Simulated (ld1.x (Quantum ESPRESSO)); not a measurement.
iodine (I): TM semilocal pseudisation with LDA (PZ), scalar-relativistic reference atom.

ld1.x (Quantum ESPRESSO) 7.5 was run on this input:

```
&input
   title='I', zed=53., rel=1, dft='PZ', iswitch=3,
   config='[Kr] 4d10 5s1 5p6',
   nld=3, rlderiv=1.70, eminld=-6.0, emaxld=5.0, deld=0.02
 /
 &inputp
   pseudotype=1, tm=.true., lloc=1,
   nlcc=.true., rcore=0.60,
   file_pseudopw='I.pp', file_wfcaegen='ae.wfc', file_wfcncgen='nc.wfc'
 /
3
5S  1  0   1.00   0.00  1.55  1.55  0.0
4D  3  2  10.00   0.00  0.85  0.85  0.0
5P  2  1   6.00   0.00  0.85  0.85  0.0
 &test
   configts(1)='4d10 5s1 5p6'
 /
```

Command:

```bash
ld1.x < I.in > I.out
```

Output (shortened: banner, matrices, multipoles, cross overlaps and the repeated all-electron block are left out):

```
[... start of the log left out ...]

     Message from routine run_pseudo:
     Warning: convergence not achieved
     Computing logarithmic derivative in   1.70912
     Computing the partial wave expansion
     R is outside the sphere for l=    0 j= 0.00
       no projector for channel:   1
     R is outside the sphere for l=    2 j= 0.00

     ---------------------- Testing the pseudopotential ----------------------

     I
     scalar relativistic calculation

     atomic number is 53.00   valence charge is 17.00
     dft =PZ   lsd =0 sic =0 latt =0  beta=0.20 tr2=1.0E-14
     mesh =1247 r(mesh) =  99.95380 xmin = -7.00 dx = 0.01250

     n l     nl             e AE (Ry)        e PS (Ry)    De AE-PS (Ry)
     3 2     4D   1(10.00)       -3.79444       -0.00000       -3.79444  !
     1 0     5S   1( 1.00)       -1.35105       -0.00000       -1.35105  !
     2 1     5P   1( 6.00)       -0.57105       -0.00000       -0.57105  !

     eps = 6.2E+02  iter =201

     Etot =  -14220.451862 Ry,   -7110.225931 Ha, -193479.104108 eV
     Etotps =  -183.900970 Ry,     -91.950485 Ha,   -2502.100164 eV

     Ekin =     110.779374 Ry,      55.389687 Ha,    1507.230171 eV
     Encl =    -423.646088 Ry,    -211.823044 Ha,   -5763.998671 eV
     Ehrt =     163.734499 Ry,      81.867250 Ha,    2227.721352 eV
     Ecxc =     -53.894147 Ry,     -26.947074 Ha,    -733.267231 eV
     (Ecc =     -24.777925 Ry,     -12.388962 Ha,    -337.120839 eV)
     Epseu=      19.125392 Ry,       9.562696 Ha,     260.214215 eV

     ---------------------- End of pseudopotential test ----------------------
```

The run took about 1.4 s on one core of a shared server CPU.
